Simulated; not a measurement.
Consider the ligand exchange at a B–N bond: `BN[SiH2][SiH3]` + ethanol → `BOCC` + `N[SiH2][SiH3]`.

Isolated molecules relaxed with PBE0-D4/def2-TZVP; ΔE leaves out vibrations. CBS: MP2 limit from def2 TZ/QZ plus the TZ coupled-cluster correction, frozen cores. This one scheme is used for every species. DFT in def2-TZVPP. B3LYP here is the variant with VWN-RPA as its local correlation; programs differ in this. HSE06 is defined as in plane-wave codes. One conformer a species, not always the lowest.

```tsv
level	ΔE (kJ/mol)	difference from CCSD(T)/CBS
B97M-V	-14.8	-3.7
B3LYP-D4	-12.6	-1.5
r2SCAN0-D4	-11.0	0.1
HSE06-D4	-8.5	2.6
B2PLYP	-13.4	-2.3
PBE0	-9.3	1.8
CAM-B3LYP	-15.5	-4.4
RPA@PBE/def2-TZVPP	-11.1	0.0
SCS-MP2/def2-QZVPP	-12.5	-1.4
HF/CBS(def2)	-16.6	-5.5
CCSD(T)/CBS	-11.1	0
```

Largest T1 diagnostic among the species: 0.013.

Leaving LDA and LC-ωPBE aside and taking each functional with its dispersion term where it has one, the values, not all of them listed here, spread over 6.7 kJ/mol, from B97M-V to revPBE-D4. In def2-TZVPP, CCSD(T) changes the Hartree–Fock value by +5.3 kJ/mol (the triples alone add +0.5 kJ/mol) and MP2 changes it by +5.0 kJ/mol.

CCSD(T)/CBS has its own doubt, a few kJ/mol and more with outer-core shells, so smaller differences from it don't rank the levels.

Wall times of runs on species here (9 to 12 atoms): revPBE-D4/def2-TZVPP single point (4 runs), 1.4 to 4.3 s each; PBE0-D4/def2-TZVP vibrational analysis (3 runs), 63 s to 2 min each. They ran on 2 to 4 threads of Arm Neoverse V1 or Arm Neoverse V2 (where recorded). Some hosts were shared, so the times are rough. The program was a development build.
